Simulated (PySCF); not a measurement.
# Po²⁺: ionisation energy

Po²⁺ [Xe] 4f14 5d10 6s2 6p2 (3P) → Po³⁺ [Xe] 4f14 5d10 6s2 6p1 (2P), as a difference of total energies. All numbers are calculated (PySCF 2.14, scalar relativity by spin-free X2C-1e, in x2c-TZVPPall with one added diffuse shell each of s, p, d, f type (12s8p7d4f, 99 functions)). Correlated levels: valence and next inner shell: [Kr] 4d10 4f14 frozen. The calculations carry no spin-orbit coupling.

```tsv
method	ionisation energy (eV)
UHF	25.655
MP2 (valence and next inner shell)	26.152
SCS-MP2 (valence and next inner shell)	26.013
CCSD (valence and next inner shell)	26.079
CCSD(T) (valence and next inner shell)	26.101
```

Problem. How much does correlation contribute at CCSD(T) (valence and next inner shell)?

Solution. 26.101 − (25.655) = 0.446 eV, measured against UHF.

Spin-orbit coupling is strong in these open shells (close to jj coupling). The scalar numbers leave it out and a first-order estimate fails, so it can dominate the gap to the real levels.

Errors of the correlated levels include the incompleteness of this basis and the frozen core.

For comparison: 27.3 ± 0.7 eV (semi-empirical (NIST evaluation); NIST Atomic Spectra Database, ionization energies).
